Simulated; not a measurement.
A set of 12 reactions (substitution), with CCSD(T)/CBS values in kJ/mol:

```csv
reaction,ΔE
`[CH3][Ga]([NH2])[CH2]F` + `[NH2][Al]([OH])[F]` → `C[NH][Al]([OH])[F]` + `[NH2][GaH][CH2]F`,80.7
`C[SiH2]C[AsH2]` + `[OH][GeH2][OH]` → `C[O][GeH2][OH]` + `[SiH3]C[AsH2]`,98.9
`C[O][SnH2][SH]` + `C[SiH2]N[SiH3]` → `C[SiH2]N(C)[SiH3]` + `[OH][SnH2][SH]`,-21.9
`F/C=C\C=C/F` + HCl → `F/C=C/Cl` + `C=CF`,64.8
`C[C@H]1[O][Ge@@H]1[F]` + `[NH2][InH2]` → `C[NH][InH2]` + `[F][GeH]1[CH2][O]1`,61.7
`[SiH3]CC[SeH]` + HBr → `[SiH3]CCBr` + H₂Se,4.7
`C[SiH](F)CO` + `CB(N)N` → `CNB(C)N` + `OC[SiH2]F`,90.0
`B[CH]([GeH3])C=N` + `[SH][SnH3]` → `N=C[S][SnH3]` + `B[CH2][GeH3]`,8.0
`CC(=N)CBr` + HCl → `ClCBr` + `CC=N`,61.4
`C[SiH]1NCS1` + `O[Si](Cl)(Cl)Cl` → `CO[Si](Cl)(Cl)Cl` + `C1N[SiH2]S1`,104.6
`CCOB(F)F` + `[OH][Ge]([OH])([SiH3])[Cl]` → `C[O][Ge]([OH])([SiH3])[Cl]` + `COB(F)F`,69.9
`[CH3][Al]1[CH2]C[SiH2]1` + `[SiH3]OBS` → `CSBO[SiH3]` + `[CH2]1C[SiH2][AlH]1`,53.9
```

Computed with an electronic-structure code on PBE0-D4/def2-TZVP structures; ΔE is electronic, products minus reactants. CCSD(T)/CBS is the MP2 limit (def2-TZVPP, def2-QZVPP) plus CCSD(T) − MP2 in def2-TZVPP, frozen cores. This one scheme is used for every species. Double bonds are as drawn, so ΔE can hold a change between cis and trans. DFT in def2-TZVPP. B3LYP here is the variant with VWN-RPA as its local correlation; programs differ in this. Elements past krypton have def2 core potentials. For As, Br, Ga, Ge, In, Se, Sn outer-core shells are correlated without core-valence functions, which leaves a few kJ/mol of doubt a bond. Scalar relativity is left out up to krypton. Each species was taken in one conformer, which may not be the lowest.

(1) Give the mean, mean absolute and largest difference (level minus CCSD(T)/CBS, kJ/mol) for: PBE-D4, r2SCAN-D4, PBE0-D4, ωB97M-V, PBE, r2SCAN, PBE0, B3LYP, HF/def2-TZVPP, SCS-MP2/def2-TZVPP, CCSD(T)/def2-TZVPP, SCS-MP2/def2-QZVPP, MP2/CBS(def2), CCSD/CBS(def2). (An estimate is asked.)

The largest T1 diagnostic in the set is 0.016, for `C[NH][InH2]` (customary mark 0.02).

CCSD(T)/CBS is a level of theory with its own doubt, and the functionals carry their triple-zeta basis error, so these figures describe this set and don't rank the functionals.

Results:

(1) The program gave:
```tsv
level	mean	mean absolute	largest
PBE-D4	-3.5	3.7	-10.1
r2SCAN-D4	-0.6	2.9	-7.3
PBE0-D4	-1.7	2.1	-8.7
ωB97M-V	-1.3	1.9	-6.9
PBE	-4.0	4.4	-12.8
r2SCAN	-0.8	3.2	-7.8
PBE0	-2.1	2.6	-9.2
B3LYP	-5.0	6.6	-13.1
HF/def2-TZVPP	-6.2	8.6	-16.6
SCS-MP2/def2-TZVPP	-2.1	2.2	-4.7
CCSD(T)/def2-TZVPP	-0.9	2.1	-3.8
SCS-MP2/def2-QZVPP	-1.5	1.6	-3.0
MP2/CBS(def2)	2.7	3.6	7.7
CCSD/CBS(def2)	-0.1	0.8	1.7
```

Wall-clock times of runs on species here (2 to 16 atoms): PBE-D4/def2-TZVPP single point (47 runs), 0.25 to 6.5 s each on 2 to 4 threads, plus one NVIDIA H100 GPU for 3 of the runs; B97M-V/def2-TZVPP single point (31 runs), 0.7 to 16 s each on 2 to 4 threads, plus one NVIDIA H100 GPU for one of the runs; MP2/def2-QZVPP single point (43 runs), 4 to 45 s each on 2 to 4 threads, plus one NVIDIA H100 GPU for 4 of the runs; PBE0-D4/def2-TZVP vibrational analysis (31 runs), 1.5 s to 4.2 min each on 2 to 4 threads, plus one NVIDIA H100 GPU for one of the runs. They ran on various AMD EPYC, Arm Neoverse and Intel Xeon processors (where recorded). Some hosts and some GPUs were shared with other jobs. The program was a development build.
